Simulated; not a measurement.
A run for the program: U-PBE/cc-pVTZ on BFH4O (SMILES BF.O), a point of a bond scan (R = 0.774 Å).

Input:
```yaml
crystal:
  periodic: [false, false, false]
  atoms:
    - {symbol: B, position_ang: [-0.69712148, 0.24214872, 0.15347662]}
    - {symbol: H, position_ang: [-0.93346097, 0.39114783, 1.32104340]}
    - {symbol: H, position_ang: [-1.54976694, -0.17853158, -0.57952617]}
    - {symbol: F, position_ang: [0.15679436, 1.16836710, -0.40105240]}
    - {symbol: O, position_ang: [0.34632678, -1.19622151, 0.24625223]}
    - {symbol: H, position_ang: [0.96857372, -1.01627813, 0.67037165]}
    - {symbol: H, position_ang: [0.66293638, -1.39759941, -0.64584812]}
basis:
  gaussian:
    orbitals: cc-pVTZ
hamiltonian:
  xc: {name: PBE}
magnetization: {spin_polarized: true, initial_magnetization: 0}
```

The head of its log:

```
WARN dft: RAYON_NUM_THREADS=1 ignored (pool sized by the plan → 1); use --threads N
Functional definition: PBE
integrals: 0.04 GiB planned
765 factors; their error is unknown
mean field: 0.50 GiB planned
mean field evaluation 1: about -5494.8812 eV, gradient 4.5e1 eV
mean field evaluation 2: about -5484.5329 eV, gradient 7.2e1 eV
```

**Question.** What total energy does the run end on?

**Answer.** -202.1607 hartree.
